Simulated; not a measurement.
Consider the ligand exchange at the Si–C bond: `NC([SiH3])[SiH2]O` + CH₃SH → `CS[SiH2]O` + `NC[SiH3]`.

Computed with an electronic-structure code on PBE0-D4/def2-TZVP structures; ΔE is electronic, products minus reactants. CCSD(T)/CBS adds triple-zeta CCSD(T) − MP2 to the extrapolated MP2 energy (def2 sets, frozen cores). This one scheme is used for every species. DFT in def2-TZVPP. B3LYP here is the variant with VWN-RPA as its local correlation; programs differ in this. One conformer a species, not always the lowest.

```json
{"level": "r2SCAN-D4", "ΔE (kJ/mol)": "-71.4"}
{"level": "PBE0-D4", "ΔE (kJ/mol)": "-70.8"}
{"level": "B3LYP-D4", "ΔE (kJ/mol)": "-69.3"}
{"level": "ωB97X-V", "ΔE (kJ/mol)": "-68.8"}
{"level": "PBE", "ΔE (kJ/mol)": "-72.5"}
{"level": "SCS-MP2/def2-QZVPP", "ΔE (kJ/mol)": "-71.6"}
{"level": "MP2/CBS(def2)", "ΔE (kJ/mol)": "-73.2"}
{"level": "CCSD/CBS(def2)", "ΔE (kJ/mol)": "-70.1"}
```

Q: What does CCSD(T)/CBS give? (Best estimate.)

A: the program gave: -69.6 kJ/mol. The listed levels differ from it by -1.8, -1.2, 0.3, 0.8, -2.9, -2.0, -3.6, -0.5 kJ/mol.

Largest T1 diagnostic among the species: 0.011.

The D4 term adds +4.2 kJ/mol with B3LYP and +2.4 kJ/mol with PBE0; it sums over pairs of atoms, weighted by their polarisabilities, and B3LYP, whose exchange is more repulsive, gets the larger term. In def2-TZVPP, CCSD(T) changes the Hartree–Fock value by +10.4 kJ/mol (the triples alone add +0.5 kJ/mol) and MP2 changes it by +6.8 kJ/mol.

CCSD(T)/CBS has its own doubt, a few kJ/mol and more with outer-core shells, so smaller differences from it don't rank the levels.

Wall times of runs on species here (6 to 14 atoms): PBE0-D4/def2-TZVPP single point (4 runs), 0.35 to 4.9 s each; wB97X-V/def2-TZVPP single point (4 runs), 0.9 to 12 s each; MP2/def2-QZVPP single point (3 runs), 14 to 43 s each; CCSD(T)/def2-TZVPP single point (4 runs), 1.4 s to 18 min each. They ran on 2 to 4 threads of various Arm Neoverse and Intel Xeon processors. The hosts were shared, and the program was a development build.
